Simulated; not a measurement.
Sg II, 105 electrons, occupied as [Rn] 5f14 6d3 7s2 (the NIST ground configuration). Calculated with a radial shooting solver on a logarithmic mesh with Libxc functionals: scalar-relativistic Kohn-Sham, LDA (Slater exchange, Perdew-Wang correlation), spin-polarised, spherical densities, finite nucleus; open shells are filled with parallel spins first (spin-orbit coupling, left out, can overturn this in heavy ions); Fermi nuclear charge, rms radius 5.97 fm (estimated from 0.836 A^(1/3) + 0.57 fm).

Unscreened Slater integrals over Kohn-Sham orbitals (eV). They are taken over the spin-up orbitals.

integral     value
F0(6d,6d)   11.534
F2(6d,6d)   6.0514
F4(6d,6d)   4.0012
F0(6d,7s)   9.8285
G2(6d,7s)   3.8018
F0(6d,5f)   14.598
F2(6d,5f)   4.1447
F4(6d,5f)   2.0437
G1(6d,5f)   1.6856
G3(6d,5f)   1.3902
G5(6d,5f)   1.0846
F0(6d,6p)   13.614
F2(6d,6p)   6.3571
G1(6d,6p)   6.9008
G3(6d,6p)   4.3138
F0(7s,7s)   8.9069
F0(7s,5f)   11.327
G3(7s,5f)  0.52998
F0(7s,6p)   10.815
G1(7s,6p)   1.2454
F0(5f,5f)   28.544
F2(5f,5f)   14.343
F4(5f,5f)   9.4633
F6(5f,5f)   6.9906
F0(5f,6p)   20.841
F2(5f,6p)   8.6045
G2(5f,6p)   4.7505
G4(5f,6p)   3.6430
F0(6p,6p)   17.895
F2(6p,6p)   9.7898

Derived for the open shells (J is the average intra-shell exchange parameter used in DFT+U). 6d: Racah B = F2/49 - 5 F4/441 = 0.07813 eV, C = 35 F4/441 = 0.3176 eV, C/B = 4.06, F4/F2 = 0.661, J = (F2 + F4)/14 = 0.7180 eV.

Timing: the calculation behind this took 4.8 s of wall time on one thread (processor not recorded).
